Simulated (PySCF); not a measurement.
**How the electrostatic solvation energy scales with the dielectric constant**

System: C₃H₇BClF (SMILES CCCB(F)Cl), singlet, at a GFN2-xTB geometry. Level: PySCF with M062X/6-31G. Sums are taken with unrounded values, so a last digit can differ.

IEF-PCM at a fixed geometry gives E(solvent) - E(gas) = -2.54 kcal/mol in water (ε = 78.3553). Other solvents: dimethylsulfoxide (ε = 46.826), tetrahydrofuran (ε = 7.4257).

### Question
Estimate the other solvents by scaling with f(ε) = (ε - 1)/(2ε + 1) (Onsager, for a dipole).

### Answer
f = 0.4905 for water; each estimate is -2.54 × f(ε)/0.4905.
| solvent | f(ε) | estimate (kcal/mol) | IEF-PCM run (kcal/mol) |
|---|---|---|---|
| dimethylsulfoxide | 0.4842 | -2.50 | -2.50 |
| tetrahydrofuran | 0.4054 | -2.10 | -2.07 |
The scaling leaves out higher multipoles, the cavity's shape and the solute's polarisation. Cavity and dispersion terms are in neither column.
